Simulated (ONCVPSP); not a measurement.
neptunium (Np) ONCV: all-electron and pseudo phase curves

```
Element                 : neptunium
Generator               : ONCVPSP 4.0.1
Type                    : optimised norm-conserving Vanderbilt (ONCV)
Functional              : PBE
Relativity              : fully relativistic
Frozen core             : [Xe] 4f14 5d10
Valence charge          : 15
Reference configuration : 5f4 6s2 6p6 6d1 7s2
Partial waves           : 6s+7s: rc 2.65 bohr, ncon 4, nbas 8, qcut 4 1/bohr, 2 projectors; 6p: rc 2.45 bohr, ncon 4, nbas 8, qcut 4.4 1/bohr, 1 projector; 6d: rc 2.75 bohr, ncon 4, nbas 7, qcut 3.6 1/bohr, 2 projectors, debl 2.9 Ha; 5f: rc 1.90 bohr, ncon 3, nbas 8, qcut 10.2 1/bohr, 2 projectors, debl 2.5 Ha
Local potential         : polynomial inside 1.65 bohr (lpopt 5, dvloc0 0 Ha)
Core correction         : Teter function fitted to the true core (icmod 2), fcfact 0.15
```

Open shells are filled in proportion to 2j + 1.

The phase is arctan(r·R′/R) of the radial function R(r), unwrapped; energies in Ha, scanned from -3 to 5 Ha. A pole is an energy at which the radial function vanishes at the test radius. The pseudo phase is shifted by a multiple of π to meet the all-electron one at the reference energy, and phase errors are pseudo minus all-electron; the curves can meet again beyond the range given. Levels narrower than the energy grid can be missing from the lists of poles.

| channel | radius (bohr) | reference energy (Ha) | poles, all-electron | poles, pseudo | unbroken range about the reference energy with phases within 0.05 rad | phase error 1 Ha above the reference energy (rad) |
| --- | --- | --- | --- | --- | --- | --- |
| s | 2.69 | -0.16 | -1.75, 1.97 | -1.75, 0.65, 2.06 | below 0.6 | -3.105 |
| p3/2 | 2.49 | -0.80 | -0.35, 4.26 | -0.38, 0.92, 4.96 | below 0.0 | -0.115 |
| p1/2 | 2.49 | -1.15 | -0.90, 3.47 | -0.90, 1.29, 4.85 | below -0.2 | -0.058 |
| d5/2 | 2.79 | -0.08 | 0.65, 4.31 | 0.65, 4.21 | below 4.9 | -0.002 |
| d3/2 | 2.79 | -0.10 | 0.56, 4.16 | 0.56, 4.10 | the whole range | -0.001 |
| f7/2 | 1.93 | -0.14 | 0.34 | 0.34 | the whole range | +0.000 |
| f5/2 | 1.93 | -0.17 | 0.27 | 0.27 | the whole range | +0.000 |

Note: no bound ghost flagged; GHOST(+) flagged for s at 17.5 eV.

Phases in the d5/2 channel:

```
E (Ha)  all-electron  pseudo
 -2.98         1.391   1.391
 -2.76         1.382   1.382
 -2.54         1.371   1.371
 -2.32         1.359   1.358
 -2.10         1.344   1.343
 -1.88         1.325   1.324
 -1.66         1.301   1.300
 -1.44         1.269   1.269
 -1.22         1.225   1.224
 -1.00         1.157   1.156
 -0.78         1.040   1.039
 -0.56         0.793   0.792
 -0.34         0.141   0.140
 -0.12        -0.816  -0.816
  0.10        -1.247  -1.248
  0.32        -1.429  -1.430
  0.54        -1.532  -1.533
  0.76        -1.607  -1.608
  0.98        -1.672  -1.674
  1.20        -1.743  -1.745
  1.42        -1.837  -1.841
  1.64        -1.994  -2.002
  1.86        -2.354  -2.369
  2.08        -3.268  -3.289
  2.30        -4.047  -4.052
  2.52        -4.333  -4.334
  2.74        -4.463  -4.463
  2.96        -4.536  -4.536
  3.18        -4.585  -4.585
  3.40        -4.620  -4.621
  3.62        -4.648  -4.650
  3.84        -4.671  -4.675
  4.06        -4.691  -4.697
  4.28        -4.710  -4.719
  4.50        -4.728  -4.743
  4.72        -4.745  -4.774
  4.94        -4.764  -4.820
```

The phases are scanned on a grid, which can step over a narrow ghost, so a range of agreement may be shorter than given.

Run time: the ONCVPSP run behind this took 9.4 s of wall time on one thread (processor not recorded).
